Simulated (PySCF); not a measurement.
Electric field gradients of cis-Sn(NCMe)2Cl4, C4H6Cl4N2Sn

Bonds: Sn1-N2, Sn1-Cl8, Sn1-N9, Sn1-Cl15, Sn1-Cl16, Sn1-Cl17, N2-C3, C3-C4, N9-C10, C10-C11. C4 carries H5, H6, H7; C11 carries H12, H13, H14.

Method: field gradients with picture change at PBE0/pcSseg-1 (x2c-TZVPall-2c with s functions decontracted on Sn, pcSseg-1 with s functions decontracted on Cl), two-component X2C with spin–orbit coupling (screened-nuclear two-electron part), no solvent, finite nuclei, structure from PBE0-D3(BJ)/def2-SVP; PySCF 2.14.0.

Quadrupole moments (barn): 35Cl -0.08165, 14N 0.02044.

**Question.** Give Vzz, the asymmetry η and eQq/h.

**Answer.** 
```
nucleus      atoms  Vzz (au)     η  eQq/h (MHz)
   35Cl   Cl8/Cl15     2.461  0.07        -47.2
   35Cl  Cl16/Cl17     2.564  0.01        -49.2
    14N      N2/N9    -0.640  0.02        -3.07
```

**Question.** Where would the pure NQR of 35Cl at Cl8/Cl15 lie?

**Answer.** I = 3/2: ν = ½|eQq/h|(1 + η²/3)^½ = 24 MHz, an estimate for the free molecule; solids mostly lie some per cent lower.

**Question.** What do the heavy atoms' gradients become without picture change?

**Answer.** 
```tsv
atoms	with picture change	without
Sn1	1.492	1.646
```

Vzz in au. Without picture change the untransformed operator acts on decoupled orbitals, whose amplitude near the nucleus is too large.

Run time: the PySCF run behind this (17 atoms in its input) took 16 min of wall time on one thread of Arm Neoverse V2, with a peak memory of 2.8 GiB. The host was shared, so the time is rough.
